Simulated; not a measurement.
Reactions of C₂H₉NOSiZn (`C[N](C)[Zn][O][SiH3]`).

Isolated molecules relaxed with PBE0-D4/def2-TZVP; ΔE leaves out vibrations. CCSD(T)/CBS is the MP2 limit (def2-TZVPP, def2-QZVPP) plus CCSD(T) − MP2 in def2-TZVPP, frozen cores. This one scheme is used for every species. Scalar relativity is left out up to krypton. One conformer a species, not always the lowest.

Order these by ΔE at CCSD(T)/CBS, lowest first. (An estimate is asked.)
A. `C[N](C)[Zn][O][SiH3]` + HCl → `C[N](C)[Zn][Cl]` + `O[SiH3]`
B. `C[N](C)[Zn][O][SiH3]` + `O=CO[SiH3]` → `[SiH3][O][Zn][O][SiH3]` + `CN(C)C=O`
C. `C[N](C)[Zn][O][SiH3]` + `[F][AlH][F]` → `[F][Al]([F])[Zn][O][SiH3]` + `CNC`
D. `C[N](C)[Zn][O][SiH3]` + H₂ → `[SiH3][O][ZnH]` + `CNC`
E. `C[N](C)[Zn][O][SiH3]` → `[SiH3][O][ZnH]` + `C=NC`

B (-0.97 eV), A (-0.75 eV), C (-0.56 eV), D (-0.25 eV), E (+1.08 eV).

Largest T1 diagnostic: 0.016, for `[SiH3][O][ZnH]`.

Wall times of runs on species here: PBE0-D4/def2-TZVP vibrational analysis (13 runs), 0.15 s to 2.9 min each. They ran on 2 to 8 threads of AMD EPYC 7R13 or Arm Neoverse V2 (where recorded), plus one NVIDIA H100 GPU for 3 of the runs. Some shared hosts and GPUs; development build.
